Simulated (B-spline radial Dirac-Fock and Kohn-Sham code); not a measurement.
Core-hole lifetimes of Cf⁴⁺

System: the Cf⁴⁺ ion, configuration [Rn] 5f8, inside a Watson sphere of charge -4 and radius 2.7 Å (a model of the Madelung potential; inside it an electron's potential energy is raised by 21.3 eV).

The computed values come from a radial finite-basis atomic code: independent-particle radiative and Coulomb Auger rates from relativistic LDA hole-state orbitals, with Dirac-Fock energies.

Partial widths are in eV. Coster-Kronig decay leaves a hole in the same principal shell; its rates are the weakest part of the model, often 1.5 to 2.5 times too large and more for N holes. Holes without an open Auger channel, or with an unreliable SCF state, are not listed.

| hole | radiative | Auger | Coster-Kronig | total | fluorescence yield | lifetime (fs) |
| --- | --- | --- | --- | --- | --- | --- |
| 1s | 117 | 2.31 | 0 | 119 | ? | ? |
| 2s | 3.41 | 2.34 | 11.4 | 17.2 | 0.199 | 0.0383 |
| 2p1/2 | 5.81 | 3.15 | 2.49 | 11.5 | 0.507 | 0.0575 |
| 2p3/2 | 4.81 | 4.93 | 0 | 9.74 | 0.494 | 0.0676 |
| 3s | 0.172 | 1.81 | 18.3 | 20.3 | 0.00849 | 0.0324 |
| 3p1/2 | 0.182 | 1.90 | 13.6 | 15.7 | 0.0116 | 0.0419 |
| 3p3/2 | 0.206 | 2.80 | 8.72 | 11.7 | 0.0175 | 0.0561 |
| 3d3/2 | 0.277 | 3.86 | 0.396 | 4.53 | 0.0612 | 0.145 |
| 3d5/2 | 0.254 | 4.16 | 0 | 4.41 | 0.0576 | 0.149 |
| 4s | 0.0114 | 0.559 | 13.5 | 14.1 | 0.000808 | 0.0467 |
| 4p1/2 | 0.0136 | 0.603 | 11.3 | 11.9 | 0.00114 | 0.0552 |
| 4p3/2 | 0.00936 | 0.695 | 8.45 | 9.15 | 0.00102 | 0.0719 |
| 4d3/2 | 0.00635 | 0.823 | 5.24 | 6.07 | 0.00105 | 0.108 |
| 4d5/2 | 0.00488 | 0.942 | 5.75 | 6.70 | 0.000729 | 0.0983 |
| 4f5/2 | 0.000222 | 0.593 | 0 | 0.593 | 0.000375 | 1.11 |
| 4f7/2 | 0.000198 | 0.679 | 0 | 0.680 | 0.000291 | 0.969 |

**Question.** What are the fluorescence yield and the lifetime of the 1s hole?

**Answer.** The yield is the radiative width over the total, 0.981, and the lifetime is ħ/Γ = 0.00552 fs.
